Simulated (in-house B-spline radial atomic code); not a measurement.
Successive ionisation energies of rutherfordium; each step leads to the configuration of the next row (after the last: [Kr] 4d10 4f12). Dirac energy differences include first-order Breit, QED and recoil terms. NIST's values go from ground level to ground level; the uncertainty of those that are theory runs from under 0.1 % in few-electron ions to several per cent in heavy many-electron ones. Computed with a radial B-spline atomic code at the basis-set limit: Dirac-Hartree-Fock, average of the configuration, finite nuclei.

For ions that NIST doesn't list, the configuration is carried over from the isoelectronic series.

```
  ion           configuration  ionisation energy (eV)  highest orbital  largest mean radius (bohr)
Rf38+  [Kr] 4d10 4f14 5s2 5p4                  1469.1            5p3/2                     0.55431
Rf39+  [Kr] 4d10 4f14 5s2 5p3                  1511.7            5p3/2                     0.55134
Rf40+  [Kr] 4d10 4f14 5s2 5p2                  1554.6            5p3/2                     0.54842
Rf41+  [Kr] 4d10 4f14 5s2 5p1                  1597.8            5p3/2                     0.54553
Rf42+      [Kr] 4d10 4f14 5s2                       ?                ?                           ?
Rf43+      [Kr] 4d10 4f14 5s1                  1889.3            5s1/2                     0.48234
Rf44+          [Kr] 4d10 4f14                       ?                ?                           ?
Rf45+          [Kr] 4d10 4f13                  2350.0            4f7/2                     0.29016
```

Fill in the row of Rf42+.

ionisation energy (eV): 1840.1; highest orbital: 5s1/2; largest mean radius (bohr): 0.48477.

Fill in the row of Rf44+.

ionisation energy (eV): 2269.2; highest orbital: 4f7/2; largest mean radius (bohr): 0.29177.

Cost: 9 timed runs behind this took 0.76 to 0.93 s of wall time each (median 0.87 s), on one thread (processor not recorded).
